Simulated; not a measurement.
`CN(C)B[SiH3]` + `[NH2][Al]([NH2])[OH]` → `[NH2][Al]([NH2])[O][SiH3]` + `BN(C)C`  (cleavage of the Si–B bond)

Calculated with an electronic-structure code (gas phase, PBE0-D4/def2-TZVP geometries, no zero-point term in ΔE). CBS: MP2 limit from def2 TZ/QZ plus the TZ coupled-cluster correction, frozen cores. This one scheme is used for every species. Each species was taken in one conformer, which may not be the lowest.

```csv
species,CCSD(T)/CBS(def2) energy (Eh)
`CN(C)B[SiH3]`,-450.71054
`[NH2][Al]([NH2])[OH]`,-429.75083
`[NH2][Al]([NH2])[O][SiH3]`,-720.07383
`BN(C)C`,-160.43703
```

Question: Work out ΔE.

Answer: ΔE = (-720.07383) + (-160.43703) − (-450.71054) − (-429.75083) = -0.04949 Eh = -129.9 kJ/mol.

Largest T1 diagnostic among the species: 0.013.

From PBE to PBE0 (25 % exact exchange), in def2-TZVPP and without D4, ΔE moves by −10.2 kJ/mol. In def2-TZVPP, CCSD(T) changes the Hartree–Fock value by +36.7 kJ/mol (the triples alone add +5.2 kJ/mol) and MP2 changes it by +30.3 kJ/mol.

Wall times of runs on species here: CCSD(T)/def2-TZVPP single point (4 runs), 38 s to 5.9 min each. They ran on 2 to 4 threads of Intel Xeon Platinum 8581C (where recorded), plus one NVIDIA H100 GPU for one of the runs. Some shared hosts and GPUs; development build.
